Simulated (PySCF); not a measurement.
Predicted microwave data (PBE0/pcSseg-1 in PySCF (dipole) on a GFN2-xTB geometry, gas phase) for one isomer of C7H9F3O:

```
Rotational constants : A = 1762, B = 876.3, C = 780.0 MHz
Dipole components    : |μa| = 0.90 D, |μb| = 0.40 D, |μc| = 1.50 D
Inertial defect      : -215.58 u·Å²
κ                    : -0.80
```

**Question.** Which candidate fits, each taken in the one conformer that was computed?
A. `[F:1][CH:2]([F:3])[C@@H:4]1[C@H:5]2[O:6][C@H:7]2[CH2:8][CH2:9][C@H:10]1[F:11]` with F1–C2–C4–C5 55°, C2–C4–C5–O6 157°, C4–C5–O6–C7 112°, C5–O6–C7–C8 -111°, O6–C7–C8–C9 45°
B. `[CH3:1][C@@:2]1([C:3](=[O:4])[F:5])[CH2:6][CH2:7][C@@H:8]([F:9])[C@H:10]1[F:11]` with C1–C2–C3–O4 -124°, C1–C2–C6–C7 164°, C2–C6–C7–C8 -31°, C6–C7–C8–F9 -110°, C7–C8–C10–F11 -102°
C. `[O:1]=[C:2]([CH:3]1[CH2:4][CH2:5][CH2:6][CH2:7]1)[C:8]([F:9])([F:10])[F:11]` with O1–C2–C3–C4 19°, C2–C3–C4–C5 -104°, C3–C4–C5–C6 -35°, C4–C5–C6–C7 42°, C5–C6–C7–C3 -34°
D. `[CH3:1][O:2][C@@H:3]1[CH2:4]/[C:5](=[CH:6]/[CH:7]([F:8])[F:9])[C@@H:10]1[F:11]` with C1–O2–C3–C4 180°, C5–C6–C7–F8 -87°
E. `[CH2:1]=[CH:2][CH2:3]/[C:4](=[CH:5]\[C:6]([F:7])([F:8])[F:9])[CH2:10][OH:11]` with C1–C2–C3–C4 108°, C2–C3–C4–C5 -108°, C3–C4–C10–O11 169°, C4–C10–O11–H -63°

**Answer.** B. It is C[C@@]1(C(=O)F)CC[C@@H](F)[C@H]1F, an asymmetric top, point group C1. The candidates at the same level (rigid rotor, commonest isotopes):

```json
{"SMILES": "FC(F)[C@@H]1[C@H]2O[C@H]2CC[C@H]1F", "A (MHz)": "1488", "B (MHz)": "955.8", "C (MHz)": "714.5", "μa (D)": "1.60", "μb (D)": "0.51", "μc (D)": "1.40", "Δ (u·Å²)": "-161.08", "point group": "C1", "rotor": "asymmetric top"}
{"SMILES": "C=CC/C(=C\\C(F)(F)F)CO", "A (MHz)": "1167", "B (MHz)": "881.4", "C (MHz)": "583.0", "μa (D)": "2.39", "μb (D)": "0.07", "μc (D)": "1.31", "Δ (u·Å²)": "-139.67", "point group": "C1", "rotor": "asymmetric top"}
{"SMILES": "CO[C@@H]1C/C(=C/C(F)F)[C@@H]1F", "A (MHz)": "2495", "B (MHz)": "525.9", "C (MHz)": "491.9", "μa (D)": "3.09", "μb (D)": "0.94", "μc (D)": "1.31", "Δ (u·Å²)": "-135.96", "point group": "C1", "rotor": "near-prolate asymmetric top"}
{"SMILES": "C[C@@]1(C(=O)F)CC[C@@H](F)[C@H]1F", "A (MHz)": "1762", "B (MHz)": "876.3", "C (MHz)": "780.0", "μa (D)": "0.90", "μb (D)": "0.40", "μc (D)": "1.50", "Δ (u·Å²)": "-215.58", "point group": "C1", "rotor": "asymmetric top"}
{"SMILES": "O=C(C1CCCC1)C(F)(F)F", "A (MHz)": "2214", "B (MHz)": "700.2", "C (MHz)": "640.2", "μa (D)": "2.55", "μb (D)": "1.44", "μc (D)": "1.03", "Δ (u·Å²)": "-160.59", "point group": "C1", "rotor": "near-prolate asymmetric top"}
```

`CO[C@@H]1C/C(=C/C(F)F)[C@@H]1F` has A 42 % too high; `FC(F)[C@@H]1[C@H]2O[C@H]2CC[C@H]1F` has A 16 % too low; `O=C(C1CCCC1)C(F)(F)F` has A 26 % too high; `C=CC/C(=C\C(F)(F)F)CO` has A 34 % too low. No structure here is proved a minimum.

Time and hardware: 5 timed runs behind this (PBE0/pcSseg-1 NMR shielding; inputs of 20 atoms) took 37 s to 2.5 min of wall time each (median 49 s), on one thread of Arm Neoverse V2 (where recorded). Some hosts were shared with other jobs, which can slow a run.
